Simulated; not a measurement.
Species: Pm2+. Configuration: [Kr] 4d10 4f5 5s2 5p5 5d1 (not the ground configuration).

Calculated with a radial shooting solver on a logarithmic mesh with Libxc functionals: Dirac Kohn-Sham, PBE, spin-unpolarised, spherical densities, point nucleus; open shells are shared between the two j in proportion to 2j + 1.

Energy parts (eV):
part                      energy
total                 -272812.56
kinetic                295031.77
electron-nucleus      -666622.83
Hartree                105016.62
exchange-correlation    -6238.12

Orbitals (lengths in bohr, moments of r in powers of bohr; r(90%) holds 90 % of the orbital's charge):
orbital,occ.,eigenvalue (eV),r(90%)
1s1/2,2,-44997.56,0.0419
2s1/2,2,-7325.827,0.153
2p1/2,2,-6937.806,0.136
2p3/2,4,-6377.526,0.144
3s1/2,2,-1609.656,0.382
3p1/2,2,-1443.410,0.375
3p3/2,4,-1330.739,0.393
3d3/2,4,-1042.047,0.366
3d5/2,6,-1017.629,0.371
4s1/2,2,-332.6153,0.852
4p1/2,2,-269.3889,0.885
4p3/2,4,-244.8252,0.927
4d3/2,4,-140.8986,1.03
4d5/2,6,-136.5341,1.04
5s1/2,2,-57.2040,2.06
5p1/2,1.66667,-40.0998,2.34
5p3/2,3.33333,-36.6992,2.46
4f5/2,2.14286,-17.9424,1.75
4f7/2,2.85714,-17.4582,1.78
5d3/2,0.4,-15.0274,3.77
5d5/2,0.6,-14.7333,3.83

The highest occupied level is 5d5/2 at -14.733 eV. Summed over all electrons, <r^2> = 44.51 bohr^2, which gives a Langevin (diamagnetic) susceptibility term of -35.3 x 10^-6 cm^3/mol. The density falls to 0.001 e/bohr^3 at r = 3.83 bohr.

The run behind this took 0.18 s (wall time) on one thread (processor not recorded).
